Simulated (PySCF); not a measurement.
Gas-phase reaction: C5H6 (cyclopentadiene) + 3 InH3 ⇌ In(CH3)3 + 2 InCH3

Energies from PySCF, thermal terms from the rigid-rotor harmonic-oscillator model, ideal gas at 1 bar. † marks an energy on the PBE0/def2-TZVP geometry and frequencies; other levels use their own. MP2 freezes the core. All species are closed-shell singlets. B3LYP is the form with VWN-RPA correlation. In: scalar-relativistic def2 core potential, no spin-orbit coupling. Methyl groups turn as free rotors in In(CH3)3. InH3, InCH3: computed as isolated molecules; such fragments, hydroxides, amides, oligomers or adducts are transient or little studied in the gas. MP2 isn't extrapolated to the basis-set limit; its ΔH°(298 K) is -289.2 kJ in def2-SVP and -381.7 kJ in def2-TZVPP. The harmonic model lacks anharmonicity and excited electronic states, which grow with temperature; levels with a mode under 35 cm⁻¹ are left out. Soft modes under 120 cm⁻¹ make the harmonic entropy rough for In(CH3)3.

| level | ΔE electronic, kJ | ΔH°(298 K), kJ | ΔS°(298 K), J/K | ΔG°(2500 K), kJ |
|---|---|---|---|---|
| B3LYP/def2-TZVP† | -420 | -343 | -71 | -120 |
| BLYP/def2-TZVP† | -429 | -352 | -71 | -129 |
| M06-2X/def2-TZVP† | -448 | -371 | -71 | -148 |
| MP2/def2-SVP† | -366 | -289 | -71 | -66 |
| MP2/def2-TZVPP† | -458 | -382 | -71 | -158 |
| PBE/def2-SVP | -386 | -309 | -69 | -89 |
| PBE/def2-TZVP† | -415 | -339 | -71 | -115 |
| PBE0/def2-TZVP | -406 | -329 | -71 | -106 |
| r2SCAN/def2-TZVP† | -397 | -320 | -71 | -97 |
| LDA/def2-TZVP† | -370 | -294 | -71 | -70 |
| ωB97M-V/def2-TZVP† | -383 | -307 | -71 | -84 |
ΔH° is lowest at MP2/def2-TZVPP† and highest at MP2/def2-SVP†. No reference value is set beside these.
